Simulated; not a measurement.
Reactions of ClFH5NO2Si2 (`O[Si](O)(F)N[SiH2]Cl`).

Gas-phase electronic energies from the program, PBE0-D4/def2-TZVP geometries. CBS: MP2 limit from def2 TZ/QZ plus the TZ coupled-cluster correction, frozen cores. Elements past krypton have def2 core potentials. For Ge, In outer-core shells are correlated without core-valence functions, which leaves a few kJ/mol of doubt a bond. Scalar relativity is left out up to krypton. Each species was taken in one conformer, which may not be the lowest.

Order these by ΔE at CCSD(T)/CBS, lowest first. (Best estimate.)
A. `O[Si](O)(F)N[SiH2]Cl` + acetic acid → `O[Si](O)(O)F` + `CC(=O)N[SiH2]Cl`
B. `O[Si](O)(F)N[SiH2]Cl` + `F[CH2][GeH2][Cl]` → `O[Si](O)(F)CF` + `Cl[SiH2][NH][GeH2][Cl]`
C. `O[Si](O)(F)N[SiH2]Cl` + `F[SiH2]C#C[SiH2]Cl` → `Cl[SiH2]C#C[SiH2]Cl` + `O[Si](O)(F)N[SiH2]F`
D. `O[Si](O)(F)N[SiH2]Cl` + `CC(C)[NH][InH][F]` → `O[Si](O)(F)N[SiH2]F` + `CC(C)[NH][InH][Cl]`

D (-23.9 kcal/mol), A (-8.6 kcal/mol), C (-1.3 kcal/mol), B (+10.3 kcal/mol).

Largest T1 diagnostic: 0.015, for `CC(C)[NH][InH][F]`.

Wall-clock times of runs on species here: PBE0-D4/def2-TZVP vibrational analysis (4 runs), 43 s to 4 min each. They ran on 2 to 4 threads of Intel Xeon Platinum 8259CL (where recorded). Some shared hosts; development build.
